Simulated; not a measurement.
**Question.** Name a neutral molecule of C, N, O and H with HOMO energy (PBE/def2-TZVPP) between -6.20 and -5.90 eV and size of the dipole moment (ωB97M-V/def2-TZVPP) between 2.85 and 3.15 D (PBE0-D4/def2-TZVP geometry).

**Answer.** `Cc1cc(C)on1` (-6.15 eV, 3.10 D). Other molecules can fit too; these were computed, each in one conformer that needn't be the lowest.

Wall time of a run on this molecule: PBE0-D4/def2-TZVP vibrational analysis, 2.6 min. It ran on one NVIDIA H100 GPU, with 2 threads of AMD EPYC 7R13. Shared host and GPU; development build.
